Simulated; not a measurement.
The berkelium ion Bk2+, 95 electrons, occupied as [Rn] 5f9. All-electron calculation, Dirac Kohn-Sham, Slater X-alpha with alpha = 0.667, spin-unpolarised, spherical densities, finite nucleus; open shells are shared between the two j in proportion to 2j + 1; Fermi nuclear charge, rms radius 5.82 fm (estimated from 0.836 A^(1/3) + 0.57 fm). Program: a radial shooting solver on a logarithmic mesh with Libxc functionals.

Spin-orbit splittings of the eigenvalues, e(l+1/2) - e(l-1/2), with zeta = 2 splitting/(2l+1) and mean radii in bohr:

shell  occ.  splitting (eV)  zeta (eV)  <r> j=l-1/2  <r> j=l+1/2
2p        6            4991       3327      0.04178      0.05271
3p        6            1166      777.1       0.1271       0.1467
3d       10           229.3      91.71       0.1261       0.1318
4p        6           312.2      208.1       0.2910       0.3291
4d       10           56.33      22.53       0.3236       0.3346
4f       14           15.33      4.379       0.3191       0.3244
5p        6           79.03      52.69       0.6214       0.7023
5d       10           11.75      4.700       0.7743       0.8025
5f        9           1.465     0.4185        1.212        1.258
6p        6           12.21      8.142        1.489        1.755

The run behind this took 0.26 s of wall time on one thread (processor not recorded).
